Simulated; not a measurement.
Consider the substitution at a C–C bond: `COC(CCl)(OC)OC` + `[SiH3][TeH]` → `[SiH3][Te]CCl` + `COC(OC)OC`.

Computed with an electronic-structure code on PBE0-D4/def2-TZVP structures; ΔE is electronic, products minus reactants. CBS: MP2 limit from def2 TZ/QZ plus the TZ coupled-cluster correction, frozen cores. Functionals use def2-TZVPP. HSE06 is defined as in plane-wave codes. Elements past krypton have def2 core potentials. For Te outer-core shells are correlated without core-valence functions, which leaves a few kJ/mol of doubt a bond. Each species was taken in one conformer, which may not be the lowest.

`COC(CCl)(OC)OC`:

```xyz
20

C    -1.277    0.880    1.430
O    -0.841   -0.121    0.536
C     0.436    0.043    0.017
C     1.527    0.237    1.072
Cl    1.520   -1.046    2.295
O     0.548    1.201   -0.747
C    -0.255    1.229   -1.912
O     0.716   -1.053   -0.782
C    -0.033   -2.244   -0.618
H    -1.107    1.880    1.023
H    -2.347    0.725    1.566
H    -0.782    0.787    2.402
H     2.488    0.214    0.565
H     1.407    1.190    1.582
H     0.062    0.466   -2.625
H    -0.119    2.218   -2.348
H    -1.312    1.081   -1.671
H     0.452   -2.977   -1.261
H    -0.014   -2.598    0.413
H    -1.071   -2.114   -0.935
```

`[SiH3][TeH]`:

Cartesian coordinates in Å:
```
Si -0.427 0.342 0.350
Te 1.783 -0.194 -0.674
H -0.858 -0.718 1.295
H -0.209 1.613 1.085
H -1.472 0.531 -0.686
H 1.182 -1.574 -1.369
```

`[SiH3][Te]CCl`:

```xyz
9

Si   -1.734   -0.113    0.145
Te    0.115   -0.628   -1.441
C     1.640    0.122   -0.105
Cl    3.237   -0.057   -0.835
H    -2.982   -0.540   -0.535
H    -1.570   -0.856    1.421
H    -1.793    1.341    0.448
H     1.621   -0.448    0.819
H     1.467    1.178    0.083
```

`COC(OC)OC`:

Z-matrix (Å, degrees):
```
C
O 1 1.409
H 1 1.093 2 111.6
H 1 1.098 2 111.0 3 121.7
H 1 1.089 2 106.8 3 -119.8
C 2 1.377 1 113.9 3 -67.3
O 6 1.375 2 109.7 1 -171.9
O 6 1.397 2 107.8 1 64.7
H 6 1.104 2 111.4 1 -55.4
C 7 1.418 6 115.0 2 -57.2
C 8 1.408 6 113.2 2 -170.3
H 10 1.092 7 111.1 6 69.2
H 10 1.089 7 106.1 6 -171.7
H 10 1.093 7 111.3 6 -52.7
H 11 1.098 8 111.2 6 56.8
H 11 1.089 8 107.0 6 175.7
H 11 1.095 8 111.7 6 -64.6
```

CCSD(T)/CBS gives +14.7 kJ/mol.

(1) Another level gave +9.4 kJ/mol. Which?
A. PBE0/def2-TZVPP
B. LDA (SPW92)/def2-TZVPP
C. r2SCANh-D4/def2-TZVPP
D. HSE06-D4/def2-TZVPP

Largest T1 diagnostic among the species: 0.011.

Results:

(1) A. PBE0 9.4, r2SCANh-D4 19.3, LDA (SPW92) 28.9, HSE06-D4 14.0 kJ/mol.

The D4 term adds +9.3 kJ/mol with B3LYP and +5.8 kJ/mol with PBE0; it sums over pairs of atoms, weighted by their polarisabilities, and B3LYP, whose exchange is more repulsive, gets the larger term. From BLYP to BHLYP (50 % exact exchange), in def2-TZVPP and without D4, ΔE moves by +18.8 kJ/mol. At CCSD(T), def2-SVP lies +34.4 kJ/mol from the extrapolated value and def2-TZVPP +5.4 kJ/mol.

B3LYP here is the variant with VWN-RPA as its local correlation; programs differ in this.

CCSD(T)/CBS has its own doubt, a few kJ/mol and more with outer-core shells, so smaller differences from it don't rank the levels.

Wall-clock times of runs on species here (6 to 20 atoms): HSE06-D4/def2-TZVPP single point, 2.3 s on 2 threads; PBE0-D4/def2-TZVPP single point (4 runs), 1.9 to 3.8 s each on 2 to 4 threads, plus one NVIDIA H100 GPU for 2 of the runs; CCSD(T)/def2-SVP single point (4 runs), 1.4 to 6.5 s each on 2 to 4 threads, plus one NVIDIA H100 GPU for 2 of the runs; PBE0-D4/def2-TZVP relaxation (4 runs), 12 to 30 s each on 2 to 4 threads, plus one NVIDIA H100 GPU for 2 of the runs; CCSD(T)/def2-TZVPP single point (4 runs), 23 s to 2.9 min each on 2 to 4 threads, plus one NVIDIA H100 GPU for 2 of the runs; PBE0-D4/def2-TZVP vibrational analysis (2 runs), 53 s to 2.4 min each on 2 to 4 threads. They ran on AMD EPYC 7R13 or Arm Neoverse V1 (where recorded). Some hosts and some GPUs were shared, so the times are rough. The program was a development build.
